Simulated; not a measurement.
Reaction (substitution at a C–C bond): `CCO[SiH2]OC` + `SB(Cl)Cl` → `CSB(Cl)Cl` + `CO[SiH2]OC`

Isolated molecules relaxed with PBE0-D4/def2-TZVP; ΔE leaves out vibrations. CBS: MP2 limit from def2 TZ/QZ plus the TZ coupled-cluster correction, frozen cores. Functionals use def2-TZVPP. B3LYP here is the variant with VWN-RPA as its local correlation; programs differ in this. HSE06 is defined as in plane-wave codes. Each species was taken in one conformer, which may not be the lowest.

(1) Is it downhill or uphill in electronic energy at CCSD(T)/CBS, and by how much? (An estimate is asked.)

(2) What do these levels give: PBE-D4, PBE-QIDH, PBE, BLYP, B3LYP, r2SCANh, r2SCAN0, HSE06, CCSD/def2-SVP, CCSD(T)/def2-TZVPP, HF/CBS(def2), CCSD/CBS(def2)? (An estimate is asked.)

(3) What do rigid-rotor, harmonic-oscillator terms from PBE0-D4/def2-TZVP frequencies (298.15 K, 1 bar) make of the CCSD(T)/CBS value? (Best estimate.)

Largest T1 diagnostic among the species: 0.012.

## Answers

(1) Computed: Uphill: ΔE = +15.8 kJ/mol.

(2) Computed: PBE-D4 12.4, PBE-QIDH 16.4, PBE 13.8, BLYP 14.9, B3LYP 16.6, r2SCANh 15.5, r2SCAN0 16.3, HSE06 15.8, CCSD/def2-SVP 31.9, CCSD(T)/def2-TZVPP 18.4, HF/CBS(def2) 21.7, CCSD/CBS(def2) 17.7 kJ/mol.

(3) The program gave: ΔZPE = +2.4 kJ/mol, ΔH = +19.7 kJ/mol, ΔS = -1 J/(mol·K), ΔG = +20.0 kJ/mol. Modes under 50 cm⁻¹ make the entropy rough.

In def2-TZVPP, CCSD(T) changes the Hartree–Fock value by −3.6 kJ/mol (the triples alone add −1.9 kJ/mol) and MP2 changes it by −6.7 kJ/mol. Leaving LDA and LC-ωPBE aside and taking each functional with its dispersion term where it has one, the values, not all of them listed here, spread over 7.2 kJ/mol, from revPBE-D4 to CAM-B3LYP-D4. LDA lies +4.1 kJ/mol from PBE without D4.

Wall times of runs on species here (5 to 16 atoms): revPBE-D4/def2-TZVPP single point (4 runs), 1.1 to 2.7 s each on 3 to 4 threads, plus one NVIDIA H100 GPU for one of the runs; PBE0-D4/def2-TZVP vibrational analysis (4 runs), 34 s to 3.4 min each on 3 to 4 threads, plus one NVIDIA H100 GPU for one of the runs. They ran on various Arm Neoverse and Intel Xeon processors (where recorded). Some hosts and some GPUs were shared, and the program was a development build.
